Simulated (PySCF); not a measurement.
Nuclear repulsion and electron count by hand

System: HP₂, charge +1, singlet, at a GFN2-xTB geometry. Level: B3LYP5/cc-pVTZ (PySCF). Sums are taken with unrounded values, so a last digit can differ.

Coordinates (Å):

```
atom        x        y         z
----  -------  -------  --------
P1    0.00000  0.00000  -1.02597
P2    0.00000  0.00000   0.87503
H3    0.00000  0.00000   2.26407
```

Work out the nuclear repulsion energy and the numbers of alpha and beta electrons.

In atomic units each pair adds Z_i Z_j / r_ij, with r in bohr (1 bohr = 0.529177 Å).
| pair | r (Å) | r (bohr) | Z_i Z_j | term (Eh) |
|---|---|---|---|---|
| P1-P2 | 1.9010 | 3.5924 | 225 | 62.6329 |
| P1-H3 | 3.2900 | 6.2173 | 15 | 2.4126 |
| P2-H3 | 1.3890 | 2.6249 | 15 | 5.7145 |
The sum is 70.7600 Eh; PySCF gives 70.7600 Eh. The atomic numbers add up to 31, so at charge +1 there are 30 electrons; multiplicity 1 means 0 unpaired, so 15 alpha and 15 beta.
